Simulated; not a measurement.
Reactions of ClH2InSe (`[Cl][InH][SeH]`).

Program: an electronic-structure code. Geometries: PBE0-D4/def2-TZVP. ΔE: electronic, gas phase. CCSD(T)/CBS adds triple-zeta CCSD(T) − MP2 to the extrapolated MP2 energy (def2 sets, frozen cores). DFT in def2-TZVPP. Elements past krypton have def2 core potentials. For Ge, In, Se outer-core shells are correlated without core-valence functions, which leaves a few kJ/mol of doubt a bond. Scalar relativity is left out up to krypton. One conformer a species, not always the lowest. Close contacts that the SMILES don't draw, and that count in the energies: Se···B 2.35 Å in `CBC[SeH]`.

```json
{"reaction": "`[Cl][InH][SeH]` + `F[SiH]1[SiH2][Se]1` → `[F][In]([Cl])[SeH]` + `[SiH2]1[SiH2][Se]1`", "CCSD/CBS(def2) (eV)": "0.77", "PBE-D4 (eV)": "0.70", "B2PLYP (eV)": "0.76", "MP2/CBS(def2) (eV)": "0.75"}
{"reaction": "`[Cl][InH][SeH]` + `CBC` → `CBC[SeH]` + `[Cl][InH2]`", "CCSD/CBS(def2) (eV)": "1.51", "PBE-D4 (eV)": "1.32", "B2PLYP (eV)": "1.48", "MP2/CBS(def2) (eV)": "1.46"}
{"reaction": "`[Cl][InH][SeH]` + `N[Si](N)(F)F` → `[F][InH][SeH]` + `N[Si](N)(F)Cl`", "CCSD/CBS(def2) (eV)": "1.16", "PBE-D4 (eV)": "0.96", "B2PLYP (eV)": "1.12", "MP2/CBS(def2) (eV)": "1.11"}
{"reaction": "`[Cl][InH][SeH]` + `C=C[SiH2]C=N` → `N=C[SiH2][SeH]` + `C=[CH][InH][Cl]`", "CCSD/CBS(def2) (eV)": "0.60", "PBE-D4 (eV)": "0.58", "B2PLYP (eV)": "0.62", "MP2/CBS(def2) (eV)": "0.55"}
{"reaction": "`[Cl][InH][SeH]` + `CCC(C)S` → `C[Se][InH][Cl]` + `CC(C)S`", "CCSD/CBS(def2) (eV)": "0.07", "PBE-D4 (eV)": "0.03", "B2PLYP (eV)": "0.04", "MP2/CBS(def2) (eV)": "0.03"}
{"reaction": "`[Cl][InH][SeH]` + `N=C=C[SiH3]` → `N=C=C([SiH3])[SeH]` + `[Cl][InH2]`", "CCSD/CBS(def2) (eV)": "1.67", "PBE-D4 (eV)": "1.54", "B2PLYP (eV)": "1.62", "MP2/CBS(def2) (eV)": "1.65"}
{"reaction": "`[Cl][InH][SeH]` + `C=C(C)O` → `C=C(C)[SeH]` + `[OH][InH][Cl]`", "CCSD/CBS(def2) (eV)": "0.71", "PBE-D4 (eV)": "0.75", "B2PLYP (eV)": "0.72", "MP2/CBS(def2) (eV)": "0.60"}
{"reaction": "`[Cl][InH][SeH]` + `F[SiH2]CS` → `SC[SiH2][SeH]` + `[F][InH][Cl]`", "CCSD/CBS(def2) (eV)": "1.36", "PBE-D4 (eV)": "1.19", "B2PLYP (eV)": "1.37", "MP2/CBS(def2) (eV)": "1.34"}
{"reaction": "`[Cl][InH][SeH]` + `Cl[CH2][GeH3]` → `[Cl][InH2]` + `Cl[CH2][GeH2][SeH]`", "CCSD/CBS(def2) (eV)": "0.60", "PBE-D4 (eV)": "0.53", "B2PLYP (eV)": "0.58", "MP2/CBS(def2) (eV)": "0.62"}
{"reaction": "`[Cl][InH][SeH]` + `[OH][InH2]` → `[OH][InH][Cl]` + `[SeH][InH2]`", "CCSD/CBS(def2) (eV)": "-0.03", "PBE-D4 (eV)": "-0.03", "B2PLYP (eV)": "-0.03", "MP2/CBS(def2) (eV)": "-0.02"}
```

Q: Give the CCSD(T)/CBS values in the same order. (Best estimate.)

A: Computed: 0.74, 1.45, 1.12, 0.58, 0.06, 1.65, 0.66, 1.33, 0.60, -0.02 eV.

Largest T1 diagnostic: 0.017, for `[OH][InH2]`.

Wall times of runs on species here (4 to 15 atoms): PBE-D4/def2-TZVPP single point (28 runs), 0.7 to 16 s each on 2 to 4 threads; PBE0-D4/def2-TZVPP single point (28 runs), 0.8 to 17 s each on 2 to 4 threads; PBE0-D4/def2-TZVP relaxation (28 runs), 4 s to 3.4 min each on 2 to 4 threads; CCSD(T)/def2-TZVPP single point (28 runs), 2 s to 5.2 min each on 2 to 4 threads, plus one NVIDIA H100 GPU for 2 of the runs; PBE0-D4/def2-TZVP vibrational analysis (23 runs), 5.5 s to 6.4 min each on 2 to 4 threads. They ran on various AMD EPYC, Arm Neoverse and Intel Xeon processors (where recorded). Some hosts and some GPUs were shared with other jobs. The program was a development build.
